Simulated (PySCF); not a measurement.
**Ionising TeAt**

PBE; PySCF, scalar-relativistic core potentials, basis sets Te cc-pVDZ-PP with ECP28, At cc-pVDZ-PP with ECP60. Neutral (UKS): doublet (π ↑), Re = 2.787 Å, ωe = 180 cm⁻¹, De = 2.21 eV, HOMO -4.96 eV, LUMO -4.98 eV.

TeAt⁺ (UKS): triplet (π ↑↑), Re = 2.701 Å, ωe = 205 cm⁻¹. The energies at the minima are -530.52615 hartree for TeAt and -530.23630 for TeAt⁺.

**Question.** Work out the adiabatic ionisation energy, without and with harmonic zero-point energies (1 hartree = 27.2114 eV, 1 eV = 8065.5 cm⁻¹), and the change of the bond length.

**Answer.** At PBE: 0.28985 hartree = 7.887 eV between the minima; the zero-point term (205.0 − 180.0)/2 cm⁻¹ = +0.002 eV makes it 7.889 eV. Re changes by -8.6 pm against the neutral. The electron leaves a π orbital, and the shorter bond of the ion fits an antibonding orbital, or a change in how ionic the bond is.

Spin–orbit coupling is left out, which matters for elements this heavy, above all for dissociation energies. States were picked by a PBE0 search and need not be the measured ground states.
